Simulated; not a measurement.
Values are calculated unless marked as measured or tabulated.
The hafnium ion Hf0.5+, configuration [Xe] 4f14 5d2.5 6s1 (fractional occupations, a model configuration). Code: a radial shooting solver on a logarithmic mesh with Libxc functionals. Model: Dirac Kohn-Sham, BLYP, spin-unpolarised, spherical densities, finite nucleus; open shells are shared between the two j in proportion to 2j + 1; Fermi nuclear charge, rms radius 5.347 fm.

Radial electron density D(r) = 4 pi r^2 rho(r):

| r (bohr) | D(r) (e/bohr) |
|---|---|
| 0.0006962 | 3.907 |
| 0.0009435 | 6.337 |
| 0.001289 | 10.26 |
| 0.001747 | 16.13 |
| 0.002368 | 24.74 |
| 0.003234 | 37.14 |
| 0.004384 | 52.80 |
| 0.005941 | 70.85 |
| 0.008116 | 88.50 |
| 0.011 | 99.60 |
| 0.01491 | 100.4 |
| 0.02037 | 92.87 |
| 0.0276 | 90.31 |
| 0.03771 | 105.7 |
| 0.0511 | 127.5 |
| 0.06926 | 125.4 |
| 0.09462 | 103.3 |
| 0.1282 | 107.9 |
| 0.1738 | 117.7 |
| 0.2374 | 80.06 |
| 0.3218 | 59.45 |
| 0.4361 | 70.61 |
| 0.5958 | 50.52 |
| 0.8074 | 25.03 |
| 1.094 | 14.95 |
| 1.495 | 7.982 |
| 2.026 | 3.164 |
| 2.746 | 1.337 |
| 3.751 | 0.6066 |
| 5.084 | 0.1867 |
| 6.89 | 0.02806 |
| 9.413 | 0.001549 |

D(r) has 4 maxima, at r = 0.0130, 0.0585, 0.163, 0.436 bohr, and minima at 0.0253, 0.106, 0.309 bohr, inside which lie 2.02, 11.14, 29.86 electrons.

The calculation behind this took 0.24 s of wall time on one thread of Intel Xeon Platinum 8488C. The host was shared with other jobs.
